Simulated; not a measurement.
Input (RPA@PBE/def2-QZVPP):
A basis named .json is the Basis Set Exchange file of that set.

Input:
```yaml
crystal:
  periodic: [false, false, false]
  atoms:
    - {symbol: In, position_ang: [0.36842641, 0.01694694, -0.04125405]}
    - {symbol: F, position_ang: [-1.17184601, 1.14857724, -0.90537362]}
    - {symbol: F, position_ang: [-0.83403113, -1.24084394, 1.12997899]}
basis:
  gaussian:
    orbitals: def2-QZVPP.json
hamiltonian:
  xc: pbe
total_charge: -1
magnetization: {spin_polarized: false}
correlation: {method: rpa, electrons: outside_noble_gas}
```

Output:

```
Functional definition: PBE
integrals: 0.30 GiB planned
1260 factors; integrals over basis functions are off by at most 8.7e-4 eV
mean field: 0.95 GiB planned
mean field evaluation 1: about -10607.1536 eV, gradient 4.1e1 eV
mean field evaluation 2: about -10607.1559 eV, gradient 4.1e1 eV
mean field evaluation 4: about -10609.6373 eV, gradient 5.1e0 eV
mean field evaluation 8: about -10609.6806 eV, gradient 1.3e-1 eV
mean field evaluation 16: about -10609.6807 eV, gradient 1.6e-6 eV
mean field -10609.68066626 eV, -389.8985729851 hartree, gradient 1.8e-6 eV, S^2 0.000000; 0 other end points of the search recorded, 0 dependent functions left out
11 core orbitals not correlated, not the lowest: weight in the atoms' cores, before any rotation towards them, 0.962 or more for the frozen orbitals, at most 0.026 for the correlated occupied ones
reference -10564.90400880 eV, -388.2530611744 hartree; 9, 9 occupied and 176, 176 virtual orbitals, 1260 factors
Total energy: -10591.70263790 eV, -389.2378926290 hartree
```
